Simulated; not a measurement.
Species: Cn I. Configuration: [Rn] 5f14 6d10 7s2 (a chosen configuration; the ground configuration is not known). Method: scalar-relativistic Kohn-Sham, PBE, spin-unpolarised, spherical densities, point nucleus; computed with a radial shooting solver on a logarithmic mesh with Libxc functionals.

X-ray form factor f0, the Fourier transform of the density (f0(0) = 112):

| sin(theta)/lambda (1/angstrom) | f0 (electrons) |
|---|---|
| 0.05 | 110.605 |
| 0.1 | 106.864 |
| 0.15 | 101.757 |
| 0.2 | 96.193 |
| 0.25 | 90.729 |
| 0.3 | 85.607 |
| 0.4 | 76.568 |
| 0.5 | 68.956 |
| 0.6 | 62.490 |
| 0.8 | 52.205 |
| 1 | 44.591 |
| 1.25 | 37.701 |
| 1.5 | 32.615 |
| 2 | 24.844 |

Time and hardware: the calculation behind this took 0.23 s of wall time on one thread (processor not recorded).
